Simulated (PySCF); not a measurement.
C₂H₃BClFO₂, SMILES CC(=O)OB(F)Cl. Atoms are numbered in the order given.

```xyz
10

B      0.7236     0.4682     0.6379
Cl     0.3584    -0.8847     1.6944
F      1.5458     1.4123     1.0618
O      0.2686     0.5751    -0.6441
C     -0.8620    -0.0195    -1.1884
C     -0.6768    -0.2588    -2.6583
O     -1.8365    -0.2498    -0.5329
H     -1.6001    -0.6652    -3.0856
H      0.1562    -0.9622    -2.8127
H     -0.4034     0.6840    -3.1554
```
Charge 0, spin multiplicity 1.

Geometry optimised at TPSSh-D3(BJ)/def2-SVP. This is a generated structure with no PubChem entry under its InChIKey; it may be hypothetical. One conformer was computed; it need not be the lowest.

Computed with PBE/def2-TZVP (PySCF).

ESP charges are fitted to the potential on shells at 1.4 to 2.0 van der Waals radii. Atomic charges (e):

```csv
atom,IAO,meta-Löwdin,Löwdin,ESP fit,Mulliken
B1,0.53,0.47,-1.29,0.41,0.38
Cl2,-0.07,-0.06,0.60,-0.11,-0.12
F3,-0.29,-0.26,0.37,-0.19,-0.17
O4,-0.37,-0.35,0.42,-0.32,-0.21
C5,0.52,0.51,-0.46,0.74,0.25
C6,-0.49,-0.39,-0.26,-0.73,-0.35
O7,-0.38,-0.37,0.18,-0.45,-0.22
H8,0.18,0.15,0.14,0.22,0.14
H9,0.18,0.15,0.15,0.21,0.14
H10,0.18,0.15,0.15,0.22,0.15
```

Computed Mayer and Wiberg (Löwdin basis) orders of the bonds:
| bond | Mayer | Wiberg |
|---|---|---|
| B1–Cl2 | 1.30 | 2.17 |
| B1–F3 | 1.28 | 2.13 |
| B1–O4 | 1.23 | 1.79 |
| O4–C5 | 1.01 | 1.43 |
| C5–C6 | 1.02 | 1.28 |
| C5–O7 | 2.15 | 2.73 |
| C6–H8 | 0.96 | 0.89 |
| C6–H9 | 0.93 | 0.88 |
| C6–H10 | 0.94 | 0.88 |
